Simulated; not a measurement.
All-electron atom: the nitrogen ion N3+ in 1s1 2s2 3s1 (not the ground configuration).

Calculated with a radial shooting solver on a logarithmic mesh with Libxc functionals: scalar-relativistic Kohn-Sham, LDA (Slater exchange, VWN5 correlation), spin-polarised, spherical densities, point nucleus; open shells are filled with parallel spins first.

Energy parts (hartree):
part                     energy
total                 -34.13869
kinetic                34.05738
electron-nucleus      -73.09184
Hartree                 8.11470
exchange-correlation   -3.21893

Orbitals (lengths in bohr, moments of r in powers of bohr; r(90%) holds 90 % of the orbital's charge):
orbital,occ.,eigenvalue (hartree),r(90%),<r^4>,<1/r>
1s up,1,-19.72766,0.389,0.01040,6.915
1s down,0,-18.35125,0.402,0.01193,6.754
2s up,1,-3.18805,1.52,2.223,1.498
2s down,1,-3.07881,1.55,2.389,1.471
3s up,1,-1.06213,3.71,80.53,0.5581
3s down,0,-0.98551,3.83,91.04,0.5453

The highest occupied level is 3s up at -28.902 eV. The configuration is held as typed, so some empty levels lie below it. The density falls to 0.001 e/bohr^3 at r = 3.69 bohr.

The calculation behind this took 0.07 s (wall time) on one thread (processor not recorded).
